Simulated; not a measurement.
Trial structure: C2H6GaN (intended: SMILES C/N=[CH]\[GaH2]), positions of C1 and N2 exchanged.

```xyz
10

C     -0.9438     1.0224    -0.1406
N     -1.2490    -0.3348     0.2861
C      0.2609     1.2803    -0.4174
Ga     1.6180    -0.2279    -0.2326
H     -0.8782    -0.4923     1.3115
H     -0.6949    -1.0882    -0.3386
H     -2.3228    -0.5215     0.1901
H      0.6726     2.2032    -0.7424
H      2.2171    -0.3519     1.1783
H      1.3200    -1.4893    -1.0944
```
Charge 0, spin multiplicity 1.

The numbers are results of PBE0/def2-TZVP, restricted, not measurements.

After 17 energy evaluations the energy has fallen by 33.8 kcal/mol and it keeps the bonding that the shown geometry already has, which is not the intended one. The end point (Cs): minimum.

Final geometry:
```xyz
10

C     -0.9841     1.1140     0.0632
N     -1.4590    -0.3787     0.1496
C      0.3569     1.1631    -0.0659
Ga     1.6961    -0.2358    -0.1554
H     -1.9717    -0.4817     1.0212
H     -0.7189    -1.0960     0.0985
H     -2.1272    -0.5262    -0.6019
H      0.7371     2.1829    -0.1301
H      3.2330     0.0210    -0.3090
H      1.2376    -1.7627    -0.0702
```

Another start of this set ends 49.2 kcal/mol lower at this level (the intended structure, SMILES C/N=[CH]\[GaH2]; Cs). Bonds are judged by distance (1.2 times the sum of covalent radii, 1.32 for bridging hydrogen, 1.5 where pieces are held stiffly; atoms across a flat four-ring of two O, N, S or halogen bridges, and doubly bridged s-block atoms, are not joined).
